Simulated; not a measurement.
One change: `CCC[SiH2]S` becomes `NC[SiH2]S`.

PBE0-D4/def2-TZVP geometries, multiplicity 1. Each molecule was computed in one conformer, which needn't be the lowest.

```tsv
property	`CCC[SiH2]S`
LUMO energy (PBE0/def2-TZVPP) / eV	0.39
HOMO–LUMO gap (PBE/def2-TZVPP) / eV	5.57
LUMO energy (B3LYP/def2-TZVPP) / eV	0.11
size of the dipole moment (B3LYP/def2-TZVPP) / D	1.74
HOMO–LUMO gap (ωB97M-V/def2-TZVPP) / eV	11.53
size of the dipole moment (ωB97M-V/def2-TZVPP) / D	1.74
```

(1) Give the same properties after the change, and the shifts. (Best estimate.)

Answers

(1) The calculation gave: 
```json
{"property": "LUMO energy (PBE0/def2-TZVPP) / eV", "`NC[SiH2]S`": "0.40", "shift": "0.01"}
{"property": "HOMO–LUMO gap (PBE/def2-TZVPP) / eV", "`NC[SiH2]S`": "5.10", "shift": "-0.47"}
{"property": "LUMO energy (B3LYP/def2-TZVPP) / eV", "`NC[SiH2]S`": "0.11", "shift": "0.00"}
{"property": "size of the dipole moment (B3LYP/def2-TZVPP) / D", "`NC[SiH2]S`": "2.47", "shift": "0.73"}
{"property": "HOMO–LUMO gap (ωB97M-V/def2-TZVPP) / eV", "`NC[SiH2]S`": "11.33", "shift": "-0.20"}
{"property": "size of the dipole moment (ωB97M-V/def2-TZVPP) / D", "`NC[SiH2]S`": "2.47", "shift": "0.73"}
```

Dipoles are sizes alone; their direction can turn.

B3LYP here is the variant with VWN-RPA as its local correlation; programs differ in this.

Positive LUMOs are unbound, so they and the gaps depend on the basis.

Wall-clock times of runs on species here (11 to 15 atoms): PBE0-D4/def2-TZVPP single point (2 runs), 2 to 2.6 s each on 2 to 4 threads, plus one NVIDIA H100 GPU for one of the runs; PBE0-D4/def2-TZVP relaxation (2 runs), 12 to 27 s each on 2 to 4 threads, plus one NVIDIA H100 GPU for one of the runs. They ran on AMD EPYC 7R13 or Arm Neoverse V1. The hosts and some GPUs were shared, and the program was a development build.
